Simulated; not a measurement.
CH$_{7}$NOSi$_{2}$, SMILES `C=N[SiH2][SiH2]O` at its PBE0-D4/def2-TZVP geometry, where that method's forces vanish. The species carries charge 0 and has multiplicity 1.

```xyz
12

C     0.4277    1.4289   -1.7562
N     0.4461    0.3172   -1.1667
Si    0.9991    0.0447    0.4772
Si   -0.9225   -0.9790    1.3595
O    -1.6017   -1.7482    0.0647
H     0.8073    2.3647   -1.3181
H     0.0192    1.5119   -2.7697
H     1.4484    1.3041    1.1479
H     2.1500   -0.8930    0.3929
H    -0.6426   -1.9791    2.4220
H    -1.8437    0.0453    1.9303
H    -1.2874   -1.4175   -0.7836
```

(1) What forces (eV/Å) does ωB97M-V/def2-TZVPP give on these atoms? (Estimate.)

Answers

(1) Computed: 
```
C1  -0.011  0.126 -0.098
N2  -0.029  0.007 -0.068
Si3  0.109 -0.063  0.186
Si4  0.047  0.081  0.241
O5   0.004  0.004 -0.113
H6  -0.028 -0.101 -0.012
H7   0.043 -0.010  0.099
H8  -0.051 -0.123 -0.088
H9  -0.121  0.114  0.011
H10 -0.032  0.116 -0.120
H11  0.101 -0.113 -0.061
H12 -0.032 -0.038  0.024
```

Wall-clock times of runs on this molecule (12 atoms): PBE0-D4/def2-TZVPP single point, 3.6 s; B97M-V/def2-TZVPP single point, 11 s; PBE0-D4/def2-TZVP relaxation, 84 s; PBE0-D4/def2-TZVP vibrational analysis, 3 min. They ran on 4 threads of Arm Neoverse V1. The hosts were shared with other jobs. The program was a development build.
